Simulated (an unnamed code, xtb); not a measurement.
One start, two levels: C2H8OSi (intended: SMILES CO[SiH2]C), flat 2D drawing with 0.05 A of noise.

```xyz
12

C     -0.1471     1.8366    -1.5168
O      0.9329     0.5439    -0.9833
Si     0.3687    -0.4767     0.3790
C     -0.1265    -1.5458     1.4636
H      0.6615     2.0654    -2.3160
H     -0.8938     1.3230    -0.7419
H     -0.8627     2.4913    -1.9762
H      1.7129    -1.1363     0.2398
H     -0.9019     0.0904     0.3000
H     -1.1474    -1.0668     1.4203
H      0.8777    -1.9335     1.4922
H     -0.4741    -2.1918     2.2392
```
Charge 0, spin multiplicity 1.

With GFN2-xTB (xtb) the first stationary point (minimum) lies 14.60 eV below the start; the intended bonds are there; point group Cs.

Question: What does B3LYP (VWN5)/def2-TZVP, restricted as run in the unnamed code give from the same start?

Answer: The same connectivity: the first stationary point (minimum) lies 14.13 eV below the start; the intended bonds are there; point group Cs.
Bonds (Å): C1–O2 1.417, C1–H5 1.096, C1–H6 1.096, C1–H7 1.091, O2–Si3 1.651, Si3–C4 1.863, Si3–H8 1.489, Si3–H9 1.489, C4–H10 1.092, C4–H11 1.093, C4–H12 1.092; angles (°): O2–C1–H5 111.4, O2–C1–H6 111.4, O2–C1–H7 108.2, H5–C1–H6 108.6, H5–C1–H7 108.5, H6–C1–H7 108.5, C1–O2–Si3 124.4, O2–Si3–C4 107.6, O2–Si3–H8 109.9, O2–Si3–H9 109.9, C4–Si3–H8 111.1, C4–Si3–H9 111.1, H8–Si3–H9 107.3, Si3–C4–H10 111.0 (the first ones only).  Bonds are judged by distance (1.2 times the sum of covalent radii, 1.32 for bridging hydrogen, 1.5 where pieces are held stiffly; atoms across a flat four-ring of two O, N, S or halogen bridges, and doubly bridged s-block atoms, are not joined).
